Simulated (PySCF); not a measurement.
Precursor series metal swap MX4 CH3. Isolated molecules, 0 K electronic values unless said otherwise. One relaxed conformer stands for each flexible species; it need not be the lowest.

Level of theory: B3LYP-D3(BJ)/def2-TZVP // TPSS-D3(BJ)/def2-SVP in PySCF 2.14.0. All candidates: neutral, multiplicity 1. B3LYP has the VWN-RPA correlation part, as in Gaussian. 

- HOMO–LUMO gap = 5.91 eV
- dipole moment = 2.94 D
- HOMO = -7.85 eV

Problem. Say which member has these values.
(A) [Zr(CH3)4]
(B) [Ta(=O)(CH3)3]
(C) [Hf(CH3)4]
(D) [Nb(=O)(CH3)3]

Solution. D, [Nb(=O)(CH3)3]. The others give [Ta(=O)(CH3)3]: 6.26 eV, 3.25 D, -7.88 eV; [Hf(CH3)4]: 6.49 eV, 0.00 D, -7.16 eV; [Zr(CH3)4]: 6.11 eV, 0.00 D, -7.19 eV
